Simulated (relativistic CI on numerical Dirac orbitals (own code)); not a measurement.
## Inner-shell lines of Lr⁶⁸⁺

Calculated at this level of theory: Dirac-Coulomb-Breit CI, orbitals from a KLI potential per configuration, QED by a radiative potential, valence Slater integrals scaled by 0.85 (own radial code, finite nucleus).

CI space (outside the closed core [Ar]): 3d10 4s2 4p5, 3d9 4s2 4p6, 3d9 4s2 4p5 4f, 3d9 4s2 4p5 5p, 3d9 4s 4p6 4f, 3d9 4s 4p6 5p, 3d10 4s 4p6. Levels of other configurations are missing.

The table holds the strongest lines. The upper levels have an inner-shell vacancy. Auger decay, open to those above the ionisation limit, is not computed, and radiative decays to configurations outside the model are missing too. Absolute energies can be off by a few tenths of a per cent, and at this charge the scaling can make term splittings too narrow, so close lines can change order. LS names give the leading component, which can be well under half, for lower levels too. Brackets number the levels in order of energy.

```tsv
E (eV)	Upper	Lower	A (s⁻¹)	gA (s⁻¹)
3736.8	3d9 4s2 4p6 2D_3/2 [5]	3d10 4s2 4p5 2P°_1/2 [2]	3.56e+13	1.42e+14
3995.6	3d9 4s2 4p6 2D_5/2 [4]	3d10 4s2 4p5 2P°_3/2 [1]	2.45e+13	1.47e+14
4671.1	3d9 4s2 4p5 4f 4P_1/2 [13]	3d10 4s2 4p5 2P°_3/2 [1]	1.80e+13	3.60e+13
4741.2	3d9 4s2 4p5 4f 2D_5/2 [46]	3d10 4s2 4p5 2P°_3/2 [1]	1.29e+15	7.75e+15
4742.6	3d9 4s2 4p5 4f 2S_1/2 [47]	3d10 4s2 4p5 2P°_3/2 [1]	1.31e+15	2.61e+15
4744.3	3d9 4s2 4p5 4f 2P_3/2 [48]	3d10 4s2 4p5 2P°_3/2 [1]	1.31e+15	5.24e+15
4744.8	3d9 4s2 4p5 4f 2P_1/2 [101]	3d10 4s2 4p5 2P°_1/2 [2]	1.34e+15	2.68e+15
4745.0	3d9 4s 4p6 4f 2P°_3/2 [124]	3d10 4s 4p6 2S_1/2 [3]	1.31e+15	5.24e+15
4746.0	3d9 4s 4p6 4f 2P°_1/2 [125]	3d10 4s 4p6 2S_1/2 [3]	1.29e+15	2.59e+15
4746.0	3d9 4s2 4p5 4f 2D_3/2 [102]	3d10 4s2 4p5 2P°_1/2 [2]	1.30e+15	5.21e+15
4994.7	3d9 4s2 4p5 4f 4F_3/2 [57]	3d10 4s2 4p5 2P°_3/2 [1]	7.58e+12	3.03e+13
5010.9	3d9 4s2 4p5 4f 2S_1/2 [61]	3d10 4s2 4p5 2P°_3/2 [1]	1.37e+15	2.74e+15
5014.8	3d9 4s2 4p5 4f 2D_5/2 [62]	3d10 4s2 4p5 2P°_3/2 [1]	1.46e+15	8.74e+15
5015.5	3d9 4s2 4p5 4f 2P_3/2 [63]	3d10 4s2 4p5 2P°_3/2 [1]	1.31e+15	5.25e+15
5016.8	3d9 4s 4p6 4f 2P°_1/2 [156]	3d10 4s 4p6 2S_1/2 [3]	1.50e+15	3.00e+15
5017.3	3d9 4s 4p6 4f 2P°_3/2 [157]	3d10 4s 4p6 2S_1/2 [3]	1.26e+15	5.03e+15
5018.3	3d9 4s2 4p5 4f 2D_3/2 [132]	3d10 4s2 4p5 2P°_1/2 [2]	1.48e+15	5.93e+15
5019.7	3d9 4s2 4p5 4f 2P_3/2 [66]	3d10 4s2 4p5 2P°_3/2 [1]	1.11e+14	4.43e+14
5021.8	3d9 4s2 4p5 4f 4P_5/2 [69]	3d10 4s2 4p5 2P°_3/2 [1]	5.53e+12	3.32e+13
5023.1	3d9 4s2 4p5 4f 2P_1/2 [135]	3d10 4s2 4p5 2P°_1/2 [2]	1.51e+15	3.03e+15
5026.3	3d9 4s2 4p5 4f 2P_1/2 [71]	3d10 4s2 4p5 2P°_3/2 [1]	1.46e+14	2.92e+14
5027.3	3d9 4s 4p6 4f 2P°_3/2 [160]	3d10 4s 4p6 2S_1/2 [3]	2.32e+14	9.28e+14
5032.0	3d9 4s2 4p5 4f 2D_3/2 [76]	3d10 4s2 4p5 2P°_3/2 [1]	6.98e+13	2.79e+14
5033.9	3d9 4s2 4p5 4f 2F_5/2 [78]	3d10 4s2 4p5 2P°_3/2 [1]	5.83e+12	3.50e+13
6005.5	3d9 4s2 4p5 5p 2D_5/2 [172]	3d10 4s2 4p5 2P°_3/2 [1]	1.20e+13	7.20e+13
6006.1	3d9 4s2 4p5 5p 2P_3/2 [173]	3d10 4s2 4p5 2P°_3/2 [1]	1.39e+13	5.54e+13
6013.0	3d9 4s 4p6 5p 2P°_3/2 [223]	3d10 4s 4p6 2S_1/2 [3]	1.21e+13	4.83e+13
6014.8	3d9 4s2 4p5 5p 2D_3/2 [213]	3d10 4s2 4p5 2P°_1/2 [2]	1.26e+13	5.04e+13
6054.8	3d9 4s2 4p5 5p 4D_3/2 [182]	3d10 4s2 4p5 2P°_3/2 [1]	8.09e+12	3.24e+13
6059.5	3d9 4s2 4p5 5p 4D_3/2 [185]	3d10 4s2 4p5 2P°_3/2 [1]	9.06e+12	3.62e+13
6059.8	3d9 4s2 4p5 5p 2D_5/2 [186]	3d10 4s2 4p5 2P°_3/2 [1]	1.64e+13	9.87e+13
6064.9	3d9 4s 4p6 5p 4D°_1/2 [230]	3d10 4s 4p6 2S_1/2 [3]	1.70e+13	3.41e+13
6065.8	3d9 4s 4p6 5p 2P°_3/2 [231]	3d10 4s 4p6 2S_1/2 [3]	1.70e+13	6.80e+13
6065.8	3d9 4s2 4p5 5p 2D_3/2 [217]	3d10 4s2 4p5 2P°_1/2 [2]	1.35e+13	5.38e+13
6068.9	3d9 4s2 4p5 5p 2P_1/2 [218]	3d10 4s2 4p5 2P°_1/2 [2]	1.72e+13	3.44e+13
```

The run behind this took 0.48 s on one thread (processor not recorded).
